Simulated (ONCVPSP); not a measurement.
Which change was made? (Pu, ONCV)

```
Element                 : plutonium
Generator               : ONCVPSP 4.0.1
Type                    : optimised norm-conserving Vanderbilt (ONCV)
Functional              : PBE
Relativity              : fully relativistic
Frozen core             : [Xe] 4f14 5d10
Valence charge          : 16
Reference configuration : 5f5.5 6s2 6p6 6d0.5 7s2
Partial waves           : 6s+7s: rc 2.35 bohr, ncon 4, nbas 7, qcut 4.1 1/bohr, 3 projectors, debl 0.7 Ha; 6p: rc 2.90 bohr, ncon 4, nbas 7, qcut 5.8 1/bohr, 1 projector; 6d: rc 2.80 bohr, ncon 4, nbas 7, qcut 4.1 1/bohr, 2 projectors, debl 3.5 Ha; 5f: rc 1.45 bohr, ncon 5, nbas 9, qcut 13 1/bohr, 2 projectors, debl 1.3 Ha
Local potential         : polynomial inside 1.25 bohr (lpopt 3, dvloc0 0 Ha)
Core correction         : none
```

Open shells are filled in proportion to 2j + 1.

Cutoffs, loose and tight: the cutoffs (Ha) at which the residual kinetic energy of the hardest occupied pseudo-wave falls to 1 and 0.1 mHa per electron. They do not see the model core or the augmentation charge, which bear on the density cutoff. Test errors are all-electron minus pseudo excitation energies from the reference, over the configurations 5f6 6s2 6p6 6d0 7s2; 5f6 6s2 6p6 6d0 7s1; 5f6 6s2 6p6 6d0 7s0; 5f5 6s2 6p6 6d0 7s2; variants that change the core or the reference have their own tests.

The base gives: outcome: generated; cutoff, loose: 59 Ha; cutoff, tight: 67 Ha; bound ghosts: p3/2; GHOST(+) flags above zero: s, d5/2, d3/2; largest test error (meV): +67.

(1) After one change the result is: outcome: generated; cutoff, loose: 59 Ha; cutoff, tight: 67 Ha; bound ghosts: none; GHOST(+) flags above zero: s, d5/2; largest test error (meV): +32. Which change was it?
A. reference 5f6 6s2 6p6 7s1; wave 6d: rc 2.80 bohr, ncon 4, nbas 7, qcut 4.1 1/bohr, 2 projectors, debl 3.5 Ha becomes d scattering state at 0.02 Ha: rc 2.80 bohr, ncon 4, nbas 7, qcut 4.1 1/bohr, 2 projectors, debl 3.5 Ha
B. scalar-relativistic
C. local potential polynomial inside 1.40 bohr (lpopt 3, dvloc0 0 Ha)
D. all radii scaled by about 1.12 (s 2.64, p 3.26, d 3.14, f 1.62 bohr); local potential polynomial inside 1.40 bohr (lpopt 3, dvloc0 0 Ha)

## Answers

(1) C. The others give: reference 5f6 6s2 6p6 7s1; wave 6d: rc 2.80 bohr, ncon 4, nbas 7, qcut 4.1 1/bohr, 2 projectors, debl 3.5 Ha becomes d scattering state at 0.02 Ha: rc 2.80 bohr, ncon 4, nbas 7, qcut 4.1 1/bohr, 2 projectors, debl 3.5 Ha → outcome: generated, projector energies reset by the program; cutoff, loose: 59 Ha; cutoff, tight: 67 Ha; bound ghosts: p3/2; GHOST(+) flags above zero: s, d5/2, d3/2; largest test error (meV): +324 | scalar-relativistic → outcome: generated; cutoff, loose: 59 Ha; cutoff, tight: 67 Ha; bound ghosts: p; GHOST(+) flags above zero: s; largest test error (meV): +71 | all radii scaled by about 1.12 (s 2.64, p 3.26, d 3.14, f 1.62 bohr); local potential polynomial inside 1.40 bohr (lpopt 3, dvloc0 0 Ha) → outcome: generated; cutoff, loose: 54 Ha; cutoff, tight: 61 Ha; bound ghosts: none; GHOST(+) flags above zero: s; largest test error (meV): +42.

Timing: 5 timed runs behind this took 9.1 to 14 s of wall time each (median 11 s), on one thread (processor not recorded).
